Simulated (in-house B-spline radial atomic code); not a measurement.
Response and correlation of Fm20+

Closed shell [Xe] 4f14 5d10 6s2. Computed with an all-electron radial atomic-structure program (B-spline basis): Dirac-Hartree-Fock, relativistic RPA (time-dependent Dirac-Hartree-Fock) for the response and second-order many-body perturbation theory for correlation, no-pair Dirac-Coulomb Hamiltonian, finite nucleus.

```csv
"multipole (bohr³, bohr⁵, bohr⁷)",uncoupled,coupled RPA
dipole,0.91362,0.76695
quadrupole,0.35352,?
octupole,0.5961,0.90195
```

What is the coupled quadrupole polarisability?

0.37143 atomic units, +5 % against the uncoupled value.

Which subshells carry the dipole polarisability?

6s1/2 74.9 %, 5d5/2 15.1 %, 5d3/2 9.4 %.

What does the dipole shielding factor come to?

The dipole shielding factor is 0.795, against the exact N/Z = 80/100 = 0.800 of the non-relativistic theorem.

Dipole polarisability at imaginary frequency:

| u (Eh) | α(iu) (bohr³) |
| --- | --- |
| 0 | 0.7669 |
| 4.81 | 0.2841 |
| 14.4 | 0.08233 |
| 28.9 | 0.03122 |
| 48.1 | 0.0149 |
| 96.2 | 0.004939 |
| 192 | 0.001452 |
| 481 | 0.0002531 |

What dispersion coefficients follow for two such ions (the dispersion part alone)?

C6 = (3/π)∫α(iu)²du = 1.485 hartree·bohr⁶ and C8 = 4.767 hartree·bohr⁸.

Lowest J = 1 odd-parity excitations:

```tsv
energy (eV)	oscillator strength	leading channel	weight
30.546	0.234	6s1/2 → p1/2	0.987
68.26	1.69	6s1/2 → p3/2	0.974
141.88	0.00342	5d5/2 → f5/2	0.879
154.22	0.489	5d5/2 → f7/2	0.498
177.83	0.308	5d3/2 → p1/2	0.819
183.23	3.96	6s1/2 → p1/2	0.7
186.96	5.97	6s1/2 → p1/2	0.336
196.9	1.61	5d5/2 → p3/2	0.969
```

Second-order correlation energy by the highest angular momentum of the excited pair (hartree): s -0.04417, p -0.3462, d -0.7932, f -1.865, g -1.668, h -0.6001, i -0.2773, k -0.1398.

What is the second-order correlation energy at the partial-wave limit?

The listed waves sum to -5.7341 hartree; extrapolating the increments as (l + 1/2)⁻⁴ gives -6.02 hartree, -2.05 eV per electron.

Run time: the run behind this took 27 s of wall time on one thread (processor not recorded).
